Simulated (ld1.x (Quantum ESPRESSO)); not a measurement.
Before and after: TM potential for plutonium

Pu, norm-conserving Troullier–Martins (Kleinman–Bylander form), made with ld1.x (Quantum ESPRESSO) 7.5 (BP86, scalar-relativistic). Core [Rn], reference 5f6 6d0 7s2 7p0. Waves: 7s (bound): rc 2.85 bohr; 7p (bound, empty): rc 4.20 bohr; 5f (bound): rc 1.40 bohr; 6d (bound, empty): rc 3.70 bohr. Local part: the d channel. Core correction: a·sin(br)/r model core inside 0.85 bohr.

Change: wave 7s (bound): rc 2.85 bohr becomes 7s (bound): rc 3.06 bohr.

Cutoffs: the cutoffs (Ry, on a coarse ladder) from which the occupation-weighted sum of valence levels, in a spherical-Bessel basis at the reference potential, stays within 10 and 1 mRy of its value at 400 Ry; they do not see the model core or the augmentation charge, which bear on the density cutoff. Errors are all-electron minus pseudo energies relative to the spin-unpolarised reference configuration.

**Question.** What does the change do?

**Answer.** The potential gets neither clearly harder nor softer (120 Ry and 140 Ry → 120 Ry and 140 Ry); both files keep a bound ghost (s); of the 7 tests that both files solve, the error grows in 0 and shrinks in 1 by more than 15 % and 0.3 meV (median size 22.4 → 21.6 meV); the range in which the s phases agree widens (upper end 1.1 → 3.3).

```csv
quantity,base,changed
"cutoff, loose",120 Ry,120 Ry
"cutoff, tight",140 Ry,140 Ry
loose cutoff by channel (10 mRy a level),"s 8 Ry, f 110 Ry","s 6 Ry, f 110 Ry"
bound ghosts,s,s
"error for 5f6 6d0 7s1 7p0, meV [ΔE 6.51 eV]",-22,-22
"error for 5f6 6d0 7s0 7p0, meV [ΔE 18.30 eV]",-104,-107
"error for 5f5 6d0 7s0 7p0, meV [ΔE 40.05 eV]",-943,-916
"error for 5f6 6d1 7s1 7p0, meV [ΔE 2.59 eV]",-8.4,-8.8
"error for 5f6 6d0 7s1 7p1, meV [ΔE 3.06 eV]",-10,-10
"error for 5f6 6d0 7s0 7p2, meV [ΔE 6.35 eV]",+1.6,-0.3
"error for 5f6 6d1 7s0 7p0, meV [ΔE 8.73 eV]",-30,-33
s: phases at 4.54 bohr within 0.05 rad from the reference energy up to (Ry; the scan ends near 5),1.1,3.3
p: phases at 4.54 bohr within 0.05 rad from the reference energy up to (Ry; the scan ends near 5),0.0,0.0
d: phases at 4.54 bohr within 0.05 rad from the reference energy up to (Ry; the scan ends near 5),3.2,3.2
f: phases at 4.54 bohr within 0.05 rad from the reference energy up to (Ry; the scan ends near 5),0.7,0.7
```

 A true bound ghost makes a file unfit for plane-wave use even where its test errors are small: the radial tests pick states by their node count and pass the ghost by.

The phases are scanned on a grid, which can step over a narrow ghost, so a range of agreement may be shorter than given.

Of two timed runs behind this, the shorter needed 2.8 s of wall time and the longer 2.9 s, on one thread (processor not recorded).
